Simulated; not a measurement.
A geometry optimisation was started from the structure below. [SnCl2]+ (intended: bonds Sn1–Cl2, Sn1–Cl3), all coordinates scaled by 0.88.

```xyz
3

Sn     0.0000     0.0000     0.9036
Cl     1.0258     1.2150    -0.4518
Cl    -1.0258    -1.2150    -0.4518
```
Charge +1, spin multiplicity 2.

What does the optimisation end at, by PBE0/def2-TZVP with def2 ECPs, unrestricted?

After 5 energy evaluations the energy has fallen by 22.3 kcal/mol and the intended bonds are there. The end point (C2v): minimum.

Final geometry:
```xyz
3

Sn     0.0000     0.0000     0.7580
Cl     1.2692     1.5033    -0.3790
Cl    -1.2692    -1.5033    -0.3790
```

At the end point <S²> = 0.76. Spin–orbit coupling is left out, which matters for heavy atoms. Bonds are judged by distance (1.2 times the sum of covalent radii, 1.32 for bridging hydrogen, 1.5 where pieces are held stiffly; atoms across a flat four-ring of two O, N, S or halogen bridges, and doubly bridged s-block atoms, are not joined).
